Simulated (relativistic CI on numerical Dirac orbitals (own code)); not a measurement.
# Bh104+: sensitivity of the levels to the model

Base calculation: Dirac-Coulomb-Breit CI, orbitals from a KLI potential per configuration, model QED, unscaled Slater integrals.

Configuration list (outside the closed core 1s2): 2s, 2p, 3s, 3p, 3d, 4s, 4p, 4d, 4f, 5s, 5p, 5d, 5f, 5g. Levels of other configurations are missing.

The lowest level and the first level of each name with at least 55 % of one term (blank where a level has no safe partner in the second run):

| Level | Base (eV) | Shift (eV) |
| --- | --- | --- |
| 2s ²S1/2 | 0.0 | 0.0 |
| 2p ²P°1/2 | 331.2 | +1.1 |
| 2p ²P°3/2 | 9407.7 | +0.6 |
| 3s ²S1/2 | 28053.6 | -0.7 |
| 3p ²P°1/2 | 28131.0 | -0.4 |
| 3p ²P°3/2 | 30847.1 | -0.4 |
| 3d ²D3/2 | 30853.3 | -0.9 |
| 3d ²D5/2 | 31459.7 | -0.9 |
| 4s ²S1/2 | 37407.9 | -0.8 |
| 4p ²P°1/2 | 37437.1 | -0.7 |
| 4p ²P°3/2 | 38561.9 | -0.7 |
| 4d ²D3/2 | 38565.0 | -0.9 |
| 4f ²F°5/2 | 38823.5 | -1.0 |
| 4d ²D5/2 | 38824.0 | -0.9 |

At this charge energies of transitions that change n are usually good to better than 1 %, and those within a shell (Δn = 0) to a few per cent.

(1) One thing was changed in a second run, which moved the levels as shown. Which?
A. configuration mixing switched off
B. non-relativistic limit
C. QED terms removed
D. one mean potential for all configurations
E. Breit term removed

Results:

(1) D. One mean potential for all configurations. One potential for all configurations removes the relaxation of the orbitals, which moves whole configurations and changes the integrals a little.

Of two timed runs behind this, the shorter took 0.54 s of wall time and the longer 0.69 s, on one thread (processor not recorded).
